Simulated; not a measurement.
```yaml
crystal:
  periodic: [false, false, false]
  atoms:
    - {symbol: B, position_ang: [-1.444686, -0.105544, 1.306328]}
    - {symbol: Si, position_ang: [-0.512899, -0.439855, -0.369895]}
    - {symbol: C, position_ang: [1.183769, -1.406050, 0.233216]}
    - {symbol: C, position_ang: [-0.065715, 1.599848, -1.235244]}
    - {symbol: O, position_ang: [0.686005, 2.052839, -0.432882]}
    - {symbol: H, position_ang: [-1.510706, 0.842668, 1.900150]}
    - {symbol: H, position_ang: [-1.890534, -1.252899, 1.858012]}
    - {symbol: H, position_ang: [-1.170506, -1.395698, -1.108800]}
    - {symbol: H, position_ang: [1.164817, -2.599263, 0.559706]}
    - {symbol: H, position_ang: [1.686030, -1.636093, -0.748461]}
    - {symbol: H, position_ang: [1.993910, -0.608201, 0.791227]}
    - {symbol: H, position_ang: [0.711656, 1.058249, -1.995730]}
    - {symbol: H, position_ang: [-0.687074, 1.564575, -1.486840]}
    - {symbol: H, position_ang: [-0.040237, 2.177663, 0.660332]}
basis:
  gaussian: {orbitals: 6-31G}
hamiltonian: {xc: {name: CAM-B3LYP}, dispersion: d3bjatm, pseudopotentials: {relativity: scalar}}
relax: {f_tol: 0.0001, max_steps: 1}
output: {forces: true}
```

```sh
$ dft run in.yaml --threads 4 --pin off --events-out ev --progress --plain --max-ram 10444MiB
```

Shortened log:

```
Functional definition: CAM-B3LYP
957 factors; integrals over basis functions are off by at most 2.6e-4 eV
408 factors; integrals over basis functions are off by at most 6.9e-7 eV
mean field evaluation 1: about -12811.4442 eV, gradient 5.0e1 eV
mean field evaluation 2: about -12806.9262 eV, gradient 7.0e1 eV
mean field evaluation 4: about -12817.8180 eV, gradient 3.3e0 eV
mean field evaluation 8: about -12817.8313 eV, gradient 8.6e-2 eV
mean field evaluation 16: about -12817.8313 eV, gradient 9.0e-5 eV
mean field -12817.83134822 eV, -471.0466138091 hartree, gradient 2.1e-5 eV, S^2 0.000000; 0 other end points of the search recorded, 0 dependent functions left out
reference -12817.83147205 eV, -471.0466183597 hartree; 24, 24 occupied and 43, 43 virtual orbitals, 957 factors
relax step   1: F+E_penalty+E_count = -12818.08013315 eV  Δ(F+E_penalty+E_count) = +0.000e0 eV  max|allowed force component| = 5.435e1 eV/Å  Δτ_max = 0.0000 Å  (28 SCF iters, accepted)
Error: geometry relaxation did not converge after 1 steps: max|allowed force component| = 5.43e1 eV/Å (threshold 1.0e-4). Raise `relax.max_steps` over both its present limit and 1, loosen `relax.f_tol`, or start from a geometry closer to equilibrium. Where this run's directory can be resumed (`checkpoint.write`), a resume goes on for up to `relax.max_steps` more
```

Something in this input is off. What?

The relaxation is allowed too few steps for its threshold. The calculation stopped without meeting its thresholds.

The run that failed lasted 1.2 s of wall time on 4 threads of AMD EPYC 9B14. The host was shared, and the program was a development build.
